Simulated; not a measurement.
All-electron atom: the roentgenium ion Rg7+ in [Hg] 5f14 6p(1/2: 2, 3/2: 3) 6d(3/2: 4, 5/2: 1) (not the ground configuration). All-electron calculation, Dirac Kohn-Sham, relativistic LDA (MacDonald-Vosko exchange, VWN5 correlation), spin-unpolarised, spherical densities, finite nucleus; Fermi nuclear charge, rms radius 6.05 fm (estimated from 0.836 A^(1/3) + 0.57 fm). Program: a radial shooting solver on a logarithmic mesh with Libxc functionals.

Unscreened Slater integrals over Kohn-Sham orbitals (hartree). Large and small components are both included.

integral,value
"F0(6d5/2,6d5/2)",0.59795
"F2(6d5/2,6d5/2)",0.32850
"F4(6d5/2,6d5/2)",0.22531
"F0(6d5/2,6d3/2)",0.61038
"F2(6d5/2,6d3/2)",0.33421
"G2(6d5/2,6d3/2)",0.33255
"G4(6d5/2,6d3/2)",0.22812
"F0(6d5/2,6p3/2)",0.65526
"F2(6d5/2,6p3/2)",0.34327
"G1(6d5/2,6p3/2)",0.40496
"G3(6d5/2,6p3/2)",0.25836
"F0(6d5/2,5f7/2)",0.72892
"F2(6d5/2,5f7/2)",0.23758
"F4(6d5/2,5f7/2)",0.12263
"G1(6d5/2,5f7/2)",0.080574
"G3(6d5/2,5f7/2)",0.075189
"G5(6d5/2,5f7/2)",0.061589
"F0(6d3/2,6d3/2)",0.62401
"F2(6d3/2,6d3/2)",0.34210
"F0(6d3/2,6p3/2)",0.67363
"F2(6d3/2,6p3/2)",0.35939
"G1(6d3/2,6p3/2)",0.44004
"G3(6d3/2,6p3/2)",0.27998
"F0(6d3/2,5f7/2)",0.75632
"F2(6d3/2,5f7/2)",0.25780
"G3(6d3/2,5f7/2)",0.087309
"G5(6d3/2,5f7/2)",0.070708
"F0(6p3/2,6p3/2)",0.74295
"F2(6p3/2,6p3/2)",0.41012
"F0(6p3/2,5f7/2)",0.87134
"F2(6p3/2,5f7/2)",0.34768
"G2(6p3/2,5f7/2)",0.15607
"G4(6p3/2,5f7/2)",0.12737
"F0(5f7/2,5f7/2)",1.2300
"F2(5f7/2,5f7/2)",0.62802
"F4(5f7/2,5f7/2)",0.41928
"F6(5f7/2,5f7/2)",0.31185

The calculation behind this took 0.18 s on one thread (processor not recorded).
